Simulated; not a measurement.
The numbers below are computed, except where a source is named.
The mendelevium ion Md+ inside a hard spherical wall (all orbitals vanish at R), configuration held at [Rn] 5f13 7s1 and not refilled when levels cross. Level of theory: scalar-relativistic Kohn-Sham, LDA (Slater exchange, VWN5 correlation), spin-polarised, spherical densities, point nucleus; open shells are filled with parallel spins first (spin-orbit coupling, left out, can overturn this in heavy ions) (a radial shooting solver on a logarithmic mesh with Libxc functionals). Eigenvalues in eV for spin up, with the zero of energy where the potential of the charges vanishes at infinity; a dash marks a level that is unbound or too diffuse for the functional's potential to be trusted. A positive occupied level is held by the wall or, in an anion where self-interaction has pushed it up, behind a barrier. The pressure on the wall is -dE/dV.

R (bohr),E (hartree),kinetic (hartree),e(6s),e(6p),e(5f),e(7s),"e(6d, empty)","e(7p, empty)",pressure (GPa)
free,-35636.6051,44054.334,-69.596,-32.727,-12.816,-10.320,-6.687,-5.489,0
20,-35636.6051,44054.334,-69.596,-32.727,-12.816,-10.320,-6.687,-5.489,< 0.0001
12,-35636.6051,44054.334,-69.596,-32.727,-12.816,-10.320,-6.687,-5.478,0.000119
10,-35636.6050,44054.335,-69.589,-32.720,-12.809,-10.314,-6.677,-5.414,0.00329
4,-35636.2773,44056.176,-66.258,-29.658,-9.343,-1.499,-1.036,12.253,72.1
3,-35634.8125,44063.547,-58.811,-21.986,-0.919,23.315,12.240,49.500,896
2.5,-35631.5840,44078.394,-47.859,-8.969,11.652,62.646,32.585,101.67,4140
2,-35620.1640,44125.744,-19.291,28.150,41.545,164.59,86.264,226.62,24600
1.5,-35568.9691,44317.832,84.004,163.89,125.98,477.93,261.99,587.24,222000

Run times: 9 timed runs behind this took 0.33 to 0.41 s of wall time each (median 0.37 s), on one thread (processor not recorded).
